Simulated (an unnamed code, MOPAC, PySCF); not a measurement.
Isomers of H3B3. Isolated molecules, 0 K electronic values unless said otherwise. One relaxed conformer stands for each flexible species; it need not be the lowest. Strings in code marks are SMILES.

Quantity: vertical ionisation energy (energy after one electron is removed minus that of the parent at the parent's geometry), in eV. The restricted reference of `B1BB1` and `B=BB` is unstable towards unrestricted orbitals. Both parents were run as closed-shell singlets; triplets, which may lie lower, were not compared.

Level 1: frozen-core CCSD(T)/cc-pVQZ // B3LYP-D3(BJ)/def2-TZVP (unnamed code)
Level 2: PBE-D3(BJ)/def2-TZVP // B3LYP-D3(BJ)/def2-TZVP (PySCF)
Level 3: minus the HOMO energy of PBE-D3(BJ)/def2-TZVP // B3LYP-D3(BJ)/def2-TZVP (PySCF)
Level 4: minus the HOMO energy of PM3 // B3LYP-D3(BJ)/def2-TZVP (MOPAC)

```csv
species,level 2,level 3,level 4
`B=BB` (linear H–B–B–B chain),8.55,5.49,9.98
`B1BB1`,9.26,6.01,10.93
```

### Question
What does level 1 give for each?

### Answer

- `B=BB` (linear H–B–B–B chain): 8.61
- `B1BB1`: 9.27
